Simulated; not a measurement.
Values are calculated unless marked as measured or tabulated.
Es16+, 83 electrons, occupied as [Hg] 5f3.

Level of theory: scalar-relativistic Kohn-Sham, PBE, spin-polarised, spherical densities, finite nucleus; open shells are filled with parallel spins first (spin-orbit coupling, left out, can overturn this in heavy ions); Fermi nuclear charge, rms radius 5.85 fm (estimated from 0.836 A^(1/3) + 0.57 fm) (a radial shooting solver on a logarithmic mesh with Libxc functionals).

Energy parts (hartree):
total: -33719.1816
kinetic: 40993.0721
electron-nucleus: -85606.5772
Hartree: 11421.7432
exchange-correlation: -527.4198

Orbitals (lengths in bohr, moments of r in powers of bohr):
orbital	occ.	eigenvalue (hartree)	<1/r>
1s down	1	-5119.491	140.8
1s up	1	-5119.491	140.8
2s up	1	-994.7817	33.25
2s down	1	-994.7810	33.25
2p up	3	-805.7061	26.56
2p down	3	-805.7054	26.56
3s up	1	-265.7378	12.17
3s down	1	-265.7131	12.17
3p up	3	-214.1167	10.31
3p down	3	-214.0904	10.31
3d up	5	-174.2402	9.474
3d down	5	-174.2195	9.475
4s up	1	-79.04703	5.338
4s down	1	-79.03208	5.337
4p up	3	-62.20794	4.600
4p down	3	-62.19548	4.600
4d up	5	-47.00947	4.152
4d down	5	-46.99518	4.152
4f up	7	-31.57406	3.817
4f down	7	-31.55073	3.818
5s up	1	-26.80458	2.487
5s down	1	-26.72858	2.493
5p up	3	-21.31317	2.139
5p down	3	-21.21811	2.144
5d up	5	-15.94920	1.845
5d down	5	-15.84113	1.849
6s up	1	-11.97317	1.256
6s down	1	-11.87485	1.251
5f up	3	-10.72986	1.506
5f down	0	-10.61651	1.507

The highest occupied level is 5f up at -291.97 eV. Summed over all electrons, <r^2> = 18.38 bohr^2, which gives a Langevin (diamagnetic) susceptibility term of -14.6 x 10^-6 cm^3/mol. The spin density at the nucleus is -30.66 e/bohr^3 (1s 0.32, 2s -3.39, 3s -23.47, 4s 21.16, 5s -74.77, 6s 49.49). Spin moment in Bohr magnetons: 3. The density falls to 0.001 e/bohr^3 at r = 2.11 bohr. For comparison, the ionisation energy in NIST's Atomic Spectra Database is 317 eV (theoretical). In exact Kohn-Sham theory the highest level is minus the ionisation energy, but local and semilocal functionals leave it too shallow, through self-interaction and a potential that decays too fast; potentials with the right tail come closer.

Timing: the run behind this took 0.32 s of wall time on one thread (processor not recorded).
